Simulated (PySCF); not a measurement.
C₁₀H₁₀Cr, triplet (GFN2-xTB optimised geometry):

```
21

Cr    -0.033     0.315     0.000
C      1.035     1.875     1.194
C      1.757     1.655     0.000
C      2.202     0.315     0.000
C      1.756    -0.293     1.194
C      1.034     0.671     1.932
H      0.666     2.829     1.542
H      2.033     2.412    -0.719
H      2.877    -0.126    -0.719
H      2.031    -1.278     1.542
H      0.665     0.548     2.939
C     -1.005    -0.424    -1.872
C     -1.611     0.799    -1.508
C     -2.234     0.620    -0.254
C     -2.013    -0.712     0.158
C     -1.253    -1.358    -0.843
H     -0.550    -0.643    -2.827
H     -1.697     1.672    -2.138
H     -2.877     1.335     0.239
H     -2.459    -1.189     1.018
H     -1.020    -2.412    -0.877
```

Calculation: unrestricted PBE0/def2-SVP run with PySCF 2.14.0.

Question: What are the frontier orbital energies (α orbitals alone; a β orbital can be the lowest empty one) and the dipole moment?

Answer: HOMO-2 -6.50 eV, HOMO-1 -6.50 eV, HOMO -5.57 eV, LUMO 0.15 eV, LUMO+1 0.15 eV; dipole moment 0.00 D.

On the same geometry unrestricted PBE/def2-SVP run with PySCF gives HOMO-2 -4.70 eV, HOMO-1 -4.22 eV, HOMO -3.60 eV, LUMO -1.55 eV, LUMO+1 -1.55 eV; dipole moment 0.21 D.

Meta-Löwdin charges at PBE0/def2-SVP: Cr1 0.70, C2 -0.19, C3 -0.19, C4 -0.19, C5 -0.19, C6 -0.19, H7 0.12, H8 0.12, H9 0.12, H10 0.12, H11 0.12, C12 -0.19, C13 -0.19, C14 -0.19, C15 -0.19, C16 -0.19, H17 0.12, H18 0.12, H19 0.12, H20 0.12, H21 0.12.
